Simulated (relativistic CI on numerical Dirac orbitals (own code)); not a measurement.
Calculated at this level of theory: Dirac-Coulomb-Breit CI, separate exchange-only KLI orbitals for each configuration, model QED (radiative potential, 1s self-energy scaled to tabulated hydrogen-like ionisation energies up to Z = 110 and extrapolated), unscaled Slater integrals (own radial code, finite nucleus).

Configurations in the expansion (outside the closed core [Ar] 3d10): 4s2 4p6 4d3, 4s2 4p6 4d2 4f, 4s2 4p5 4d4, 4s2 4p5 4d3 4f, 4s 4p6 4d4, 4s 4p6 4d3 4f, 4s2 4p6 4d 4f 5s, 4s2 4p6 4d2 5s, 4s2 4p6 4d2 5p, 4s2 4p5 4d3 5s, 4s2 4p6 4d2 5f, 4s2 4p6 4d 5s 5p, 4s 4p6 4d2 4f 5s, 4p6 4d4 4f, 4s2 4p6 4d2 6s, 4s2 4p6 4d2 6p, 4s2 4p6 4d2 6f, 4s2 4p6 4d2 7p, 4s2 4p6 4d 4f2, 4s2 4p6 4f3, 4s2 4p5 4d 4f3, 4s 4p6 4d 4f3, 4s2 4p6 4f2 5s, 4p6 4d5, 4p5 4d6, 4p5 4d5 4f, 4s2 4p6 4d 5s2, 4s2 4p6 4f 5s2, 4s2 4p5 4d 4f 5s2, 4s 4p6 4d 4f 5s2. Double excitations out of closed p, d and f shells are left out; levels of such configurations are missing from the list, as are those of other unlisted configurations, and high levels can miss mixing partners. These lack a partner that the ground configuration has and come out too high: 4s2 4p6 4d2 5p, 4s2 4p5 4d3 5s, 4s2 4p6 4d2 5f, 4s2 4p6 4d2 6s, 4s2 4p6 4d2 6p.

At this charge energies of transitions that change n are usually good to better than 1 %, and those within a shell (Δn = 0) to a few per cent.

Outline of the computed level scheme of Cn LXXIV. Lowest level of each configuration: 4s2 4p6 4d3 2D_3/2 at 0.000 eV; 4s2 4p5 4d4 2P°_3/2 at 318.305 eV; 4s2 4p6 4d2 4f 4H°_7/2 at 513.087 eV.

Some strong electric-dipole decays among the lowest 45 levels: 4s2 4p6 4d2 4f 4G°_5/2 → 4s2 4p6 4d3 2D_3/2 (1.1e+13 s⁻¹); 4s2 4p6 4d2 4f 2D°_3/2 → 4s2 4p6 4d3 2D_3/2 (1.0e+13 s⁻¹); 4s2 4p6 4d2 4f 2P°_1/2 → 4s2 4p6 4d3 2D_3/2 (5.4e+12 s⁻¹); 4s2 4p6 4d2 4f 2D°_5/2 → 4s2 4p6 4d3 2D_3/2 (1.9e+12 s⁻¹); 4s2 4p5 4d4 4D°_1/2 → 4s2 4p6 4d3 2D_3/2 (1.3e+12 s⁻¹); 4s2 4p5 4d4 2D°_3/2 → 4s2 4p6 4d3 2D_3/2 (9.0e+11 s⁻¹); 4s2 4p5 4d4 2F°_5/2 → 4s2 4p6 4d3 2D_3/2 (6.0e+11 s⁻¹); 4s2 4p6 4d2 4f 2F°_7/2 → 4s2 4p6 4d3 4F_5/2 (3.6e+11 s⁻¹).

LS names give the leading component of a level, which can be under half, so a name can repeat, a term be missing and a line seem to break the LS rules.

Timing: the run behind this took 9 s of wall time on one thread of Intel Xeon 6975P-C (Granite Rapids). The host was shared with other jobs.
